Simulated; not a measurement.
Values are calculated unless marked as measured or tabulated.
Effect of the nuclear size on the berkelium ion Bk+, [Rn] 5f9 7s1. Code: a radial shooting solver on a logarithmic mesh with Libxc functionals. Model: Dirac Kohn-Sham, LDA (Slater exchange, Perdew-Wang correlation), spin-unpolarised, spherical densities, finite nucleus; open shells fill j = l - 1/2 first; Fermi nuclear charge, rms radius 5.82 fm. The rms radius is varied about that value; shifts are against it.

rms radius (fm)	total energy shift (eV)	density at nucleus (e/bohr^3)	1s1/2 shift (meV)	2s1/2 shift (meV)	6s1/2 shift (meV)	6p1/2 shift (meV)	7s1/2 shift (meV)	5f7/2 shift (meV)	7p1/2 (empty) shift (meV)
5.0302	-149	1.033e+07	-56700	-10100	-34.0	-1.02	-3.14	3.40	0.500
5.5943	-42.7	9.648e+06	-16300	-2890	-9.74	-0.295	-0.900	0.974	0.143
5.8153	0	9.411e+06	0.000	0.000	0.000	0.000	0.000	0.000	0.000
6.2456	84.8	8.989e+06	32300	5750	19.3	0.590	1.79	-1.94	-0.284
7.1703	274	8.223e+06	104000	18600	62.4	1.93	5.77	-6.26	-0.916

Slopes of the eigenvalues against <r^2> in GHz/fm^2, as finite differences over the two radii next to the reference (eigenvalue slopes, not the field-shift constants of lines): 1s1/2 1520000, 2s1/2 271000, 6s1/2 911, 6p1/2 27.8, 7s1/2 84.2, 5f7/2 -91.2, 7p1/2 (empty) -13.4.

Cost: 5 timed runs behind this took 0.32 to 0.33 s of wall time each (median 0.32 s), on one thread (processor not recorded).
